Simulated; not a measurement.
Reactions of C2H5FO2Si, SMILES `O=C(O)C[SiH2]F`.

Program: an electronic-structure code. Geometries: PBE0-D4/def2-TZVP. ΔE: electronic, gas phase. CCSD(T)/CBS is the MP2 limit (def2-TZVPP, def2-QZVPP) plus CCSD(T) − MP2 in def2-TZVPP, frozen cores. This one scheme is used for every species. Functionals use def2-TZVPP. B3LYP here is the variant with VWN-RPA as its local correlation; programs differ in this. Open shells (•) are unrestricted, without spin–orbit coupling. For Ge outer-core shells are correlated without core-valence functions, which leaves a few kJ/mol of doubt a bond. Scalar relativity is left out up to krypton. Each species was taken in one conformer, which may not be the lowest.

```
                                                                                     reaction  ωB97M-V (eV)  PBE-D4 (eV)  B3LYP-D4 (eV)  CCSD(T)/CBS(def2) (eV)
                                  `O=C(O)C[SiH2]F` + `C[SiH3]` → `O=C(O)C[SiH3]` + `C[SiH2]F`          0.00         0.00           0.00                   -0.01
                                               `O=C(O)C[SiH2]F` → `[CH2]C(=O)O`• + `F[SiH2]`•          4.02         3.73           3.70                    4.01
                                `O=C(O)C[SiH2]F` + `C=C(S)S` → `C=C(S)S[SiH2]F` + acetic acid         -0.65        -0.69          -0.69                   -0.67
                                `O=C(O)C[SiH2]F` + `[SiH3]P` → `F[SiH2]P[SiH3]` + acetic acid         -0.22        -0.35          -0.28                   -0.27
                                              `O=C(O)C[SiH2]F` + H₂S → `O=C(O)CS` + `F[SiH3]`          0.70         0.64           0.63                    0.67
                                           `O=C(O)C[SiH2]F` + CH₃OH → `COCC(=O)O` + `F[SiH3]`          0.90         0.88           0.84                    0.93
                                                   `O=C(O)C[SiH2]F` → `O[Si@@H]1C[C@@H](F)O1`          0.13         0.23           0.27                    0.13
`O=C(O)C[SiH2]F` + `[SiH3][N]([SiH3])[GeH3]` → `F[SiH2]N([SiH3])[SiH3]` + `O=C(O)[CH2][GeH3]`         -0.55        -0.56          -0.58                   -0.57
                            `O=C(O)C[SiH2]F` + `B[SiH2]OCC` → `B[SiH2]O[SiH2]F` + `CCCC(=O)O`         -1.71        -1.58          -1.72                   -1.79
                                        `O=C(O)C[SiH2]F` + CH₃NH₂ → `CN[SiH2]F` + acetic acid         -0.76        -0.73          -0.80                   -0.77
```

Largest T1 diagnostic: 0.019, for `[CH2]C(=O)O`•.

Wall times of runs on species here (3 to 14 atoms): PBE-D4/def2-TZVPP single point (25 runs), 0.2 to 6 s each on 2 to 4 threads, plus one NVIDIA H100 GPU for one of the runs; B97M-V/def2-TZVPP single point (17 runs), 0.55 to 19 s each on 2 to 4 threads; MP2/def2-QZVPP single point (19 runs), 4.9 to 45 s each on 2 to 4 threads, plus one NVIDIA H100 GPU for one of the runs; PBE0-D4/def2-TZVP vibrational analysis (17 runs), 2.9 s to 4 min each on 2 to 4 threads. They ran on various AMD EPYC, Arm Neoverse and Intel Xeon processors (where recorded). Some hosts and some GPUs were shared with other jobs. The program was a development build.
